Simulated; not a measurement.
`C[SiH2][SiH2]N` + HBr → `C[SiH2][SiH2]Br` + NH₃  (ligand exchange at the Si–N bond)

Computed with an electronic-structure code on PBE0-D4/def2-TZVP structures; ΔE is electronic, products minus reactants. CCSD(T)/CBS is the MP2 limit (def2-TZVPP, def2-QZVPP) plus CCSD(T) − MP2 in def2-TZVPP, frozen cores. This one scheme is used for every species. DFT in def2-TZVPP. B3LYP here is the variant with VWN-RPA as its local correlation; programs differ in this. For Br outer-core shells are correlated without core-valence functions, which leaves a few kJ/mol of doubt a bond. Scalar relativity is left out up to krypton. Each species was taken in one conformer, which may not be the lowest.

```csv
level,ΔE (kJ/mol),difference from CCSD(T)/CBS
PBE-D4,-61.4,-0.1
ωB97M-V,-58.2,3.1
B2PLYP,-56.2,5.1
r2SCAN,-60.0,1.3
PBE0,-61.0,0.3
B3LYP,-54.5,6.8
MP2/def2-TZVPP,-60.1,1.2
SCS-MP2/def2-TZVPP,-56.8,4.5
CCSD/def2-TZVPP,-54.9,6.4
CCSD(T)/def2-TZVPP,-55.7,5.6
HF/def2-QZVPP,-56.1,5.2
MP2/def2-QZVPP,-63.0,-1.7
SCS-MP2/def2-QZVPP,-59.4,1.9
HF/CBS(def2),-56.0,5.3
MP2/CBS(def2),-65.7,-4.4
CCSD/CBS(def2),-60.5,0.8
CCSD(T)/CBS,-61.3,0
```

Largest T1 diagnostic among the species: 0.011.

CCSD(T)/CBS has its own doubt, a few kJ/mol and more with outer-core shells, so smaller differences from it don't rank the levels.

Wall times of runs on species here (2 to 13 atoms): B97M-V/def2-TZVPP single point (3 runs), 1.2 to 8.5 s each; CCSD(T)/def2-TZVPP single point (4 runs), 0.89 s to 3.7 min each. They ran on 2 to 4 threads of various AMD EPYC and Arm Neoverse processors. The hosts were shared, and the program was a development build.
